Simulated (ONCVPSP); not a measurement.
**Pseudopotential generation for silver: ONCV, PBEsol, scalar-relativistic.**

Input for ONCVPSP 4.0.1:

```
# ATOM AND REFERENCE CONFIGURATION
# atsym  z   nc   nv     iexc    psfile
  Ag 47.00    6    4  -116133      upf
#
#   n    l    f
    1    0    2.00
    2    0    2.00
    2    1    6.00
    3    0    2.00
    3    1    6.00
    3    2   10.00
    4    0    2.00
    4    1    6.00
    4    2   10.00
    5    0    0.50
#
# PSEUDOPOTENTIAL AND OPTIMIZATION
# lmax
    3
#
#   l,   rc,      ep,       ncon, nbas, qcut
    0    1.30    0.00    4    7    8.80
    1    1.40    0.00    5    9    8.70
    2    0.40    0.00    3    7   27.90
    3    1.50    0.26    4    8    7.90
#
# LOCAL POTENTIAL
# lloc, lpopt,  rc(5),   dvloc0
    4    5    0.30    4.00
#
# VANDERBILT-KLEINMAN-BYLANDER PROJECTORs
# l, nproj, debl
    0    2    1.20
    1    3    3.50
    2    2    0.60
    3    3    0.70
#
# MODEL CORE CHARGE
# icmod, fcfact, rcfact
    2    0.55    0.80
#
# LOG DERIVATIVE ANALYSIS
# epsh1, epsh2, depsh
   -5.00    5.00    0.04
#
# OUTPUT GRID
# rlmax, drl
    6.00    0.01
#
# TEST CONFIGURATIONS
# ncnf
    4
# nvcnf
#   n    l    f
    4
    4    0    2.00
    4    1    6.00
    4    2   10.00
    5    0    1.00
#
    4
    4    0    2.00
    4    1    6.00
    4    2   10.00
    5    0    0.00
#
    4
    4    0    2.00
    4    1    6.00
    4    2    9.00
    5    0    0.00
#
    4
    4    0    2.00
    4    1    6.00
    4    2    7.00
    5    0    0.00
#
```

Command:

```bash
oncvpsp.x < Ag.dat > Ag.out
```

Resulting log (shortened: citation, most of the input echo, consistency checks and plot data are left out):

```
[... start of the log left out ...]
    Optimizing pswf for qcut=   7.91 a_B^-1,  ecut=  31.30 Ha
    Residual kinetic energy error=  1.88D-03 Ha

    Energy error per electron        Cutoff
         Ha          eV             Ha
         0.01000     0.27211       25.84
         0.00100     0.02721       33.24
         0.00010     0.00272       74.98
         0.00001     0.00027      135.90

Construct Vanderbilt / Kleinmman-Bylander projectors

B matrix Hermiticity error, ll=   0
   1   2    4.3302E-04

  Orthonormal projector coefficients  4.5563E+01  3.2763E+00

B matrix Hermiticity error, ll=   1
   1   2   -4.3370E-04
   1   3    8.7650E-04
   2   3    1.7644E-04

  Orthonormal projector coefficients  4.5737E+01  6.0223E+00  1.0675E+00

B matrix Hermiticity error, ll=   2
   1   2    2.7482E-05

  Orthonormal projector coefficients -7.3667E+02 -2.6828E+01

B matrix Hermiticity error, ll=   3
   1   2    1.2961E-06
   1   3   -4.6027E-06
   2   3    1.5363E-05

  Orthonormal projector coefficients -1.1208E+02 -1.5214E+01 -6.1027E+00
oncvpsp: lschvkbb ERROR   3   2 100
```

The run stopped because the bound-state solver with the separable projectors failed.

The run took about 5.2 s on one core of a shared server CPU.
